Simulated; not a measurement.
A structure relaxed at PBE-D4/def2-SVP, charge 0, singlet:

```xyz
6

Ge   -0.4918    0.5808   -1.7025
C    -1.1623    0.3120    0.3476
C     0.8686    0.4183   -0.2400
C     0.9942   -0.8058    0.6707
C     0.0612    0.3272    1.0456
C    -0.2699   -0.8325   -0.1214
```

Q: Give its formula.

A: GeC5.

Q: Summarise the bond lengths by kind (pairs closer than 1.2 times the sum of covalent radii, bridged metal pairs left out).

A: 8 × C–C 1.41 to 1.70 Å; 3 × C–Ge 2.00 to 2.17 Å.

The restricted singlet is unstable towards broken spin symmetry in Hartree–Fock (as tested in another run); at PBE-D4/def2-SVP this wasn't settled. Another isomer (singlet) lies 1.81 eV lower at PBE0-D4/def2-TZVP; other spin states weren't run for this one.

The PBE-D4/def2-SVP relaxation behind this (6 atoms in its input) took 10 s of wall time on 4 threads of Arm Neoverse V1. The host was shared with other jobs. The program was a development build.
